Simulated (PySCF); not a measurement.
The aim was a calculation of CH3Cl3Sn, charge -1, doublet, geometry from GFN2-xTB (such geometries of metal compounds can be far from the true shape) (a state made from the parent by changing its charge; the spin is typed, not shown lowest) (all electrons, no relativity) (a gas-phase anion, which may not be bound at this level) with CASSCF(5,7)/STO-3G in PySCF.

The PySCF input:
```python
from pyscf import gto, scf, mcscf
import numpy

mol = gto.M(
    atom='''
C    -2.809062   -0.377488    0.131974
Sn   -0.244890   -0.032909    0.011505
Cl    0.879124   -1.440337   -1.763434
Cl    0.428974    2.348507   -0.507567
Cl    0.951365   -0.604539    2.164847
H    -2.958024   -1.361717    0.550997
H    -3.185615    0.408438    0.769945
H    -3.168350   -0.298086   -0.883449
''',
    basis='sto-3g',
    charge=-1,
    spin=1,
    verbose=3,
)

mf = scf.ROHF(mol)
mf.kernel()
mc = mcscf.CASSCF(mf, 7, 5)
mc.fix_spin_(ss=0.75)
mc.max_cycle_macro = 1
mc.kernel()
occ = numpy.linalg.eigvalsh(mc.fcisolver.make_rdm1(mc.ci, mc.ncas, mc.nelecas))[::-1]
ss = mc.fcisolver.spin_square(mc.ci, mc.ncas, mc.nelecas)[0]
print('natural occupations', occ.round(4), ' <S^2>', round(ss, 4))
```

Output, abridged:

```
converged SCF energy = -7366.25683356248
CASSCF energy = -7366.28368527724
CASCI E = -7366.28368527724  E(CI) = -3.01022085558725  S^2 = 0.7500000
natural occupations [1.9933e+00 1.9415e+00 9.9290e-01 4.5600e-02 1.4100e-02 1.2400e-02
 3.0000e-04]  <S^2> 0.75
```

Problem. What went wrong, and how is it mended?

Solution. max_cycle_macro is too small. The CASSCF stops unconverged after one macro iteration, at -7366.28369 Eh. The output shown gives no warning (its "converged" refers to the ROHF step), so check `mc.converged`. Mend: leave the default.
```diff
 mc.fix_spin_(ss=0.75)
-mc.max_cycle_macro = 1
 mc.kernel()
```
The mended run converges to -7366.29000 Eh.
